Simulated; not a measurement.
Born–Oppenheimer molecular dynamics of CH5AlCl2 (9 atoms, charge 0, multiplicity 1). It starts from a rough guess of a transition structure, not a stationary point.

Level of theory: UKS PBE0-D4/def2-SVP.

| Quantity | Value |
| --- | --- |
| ensemble | NVE (velocity Verlet) |
| time step | 0.5 fs |
| steps asked | 150 |
| starting velocities drawn for | 100 K |
| seed | 712600 |

First frame:

```xyz
9
Properties=species:S:1:pos:R:3
Al -0.451 0.322 0.492
H 1.306 0.405 1.453
C -0.100 0.151 -1.439
Cl -1.720 1.318 1.696
H 0.989 -0.503 1.638
Cl 0.010 -1.964 1.645
H 0.870 -0.337 -1.556
H -0.068 1.093 -1.989
H -0.836 -0.486 -1.939
```

Task: How far do the bonds stretch over the last three quarters of this one trajectory? (Pairs bonded in most of those frames.)

Result: 
```json
{"bond": "Al1–C3", "mean (Å)": "1.912", "spread (Å)": "0.057", "shortest": "1.82", "longest": "2.01"}
{"bond": "Al1–Cl4", "mean (Å)": "2.096", "spread (Å)": "0.105", "shortest": "1.94", "longest": "2.23"}
{"bond": "Al1–Cl6", "mean (Å)": "2.133", "spread (Å)": "0.171", "shortest": "1.86", "longest": "2.37"}
{"bond": "H2–H5", "mean (Å)": "0.779", "spread (Å)": "0.054", "shortest": "0.69", "longest": "0.87"}
{"bond": "C3–H7", "mean (Å)": "1.104", "spread (Å)": "0.014", "shortest": "1.08", "longest": "1.13"}
{"bond": "C3–H8", "mean (Å)": "1.102", "spread (Å)": "0.012", "shortest": "1.08", "longest": "1.12"}
{"bond": "C3–H9", "mean (Å)": "1.104", "spread (Å)": "0.006", "shortest": "1.09", "longest": "1.12"}
```

Mean temperature of the second half: 991 K. The conserved energy stayed within 0.38 meV per atom of its start (net change 0.062 meV per atom), so the integration is sound. The system heated up, since it started high on the potential surface and ran downhill. A run of 0.075 ps of so small a system gives no equilibrium averages. The orbitals stay closed-shell, which can raise the energy where a bond breaks towards radicals; this wasn't checked here.

The run took 15 min on 2 CPU threads of a shared host.
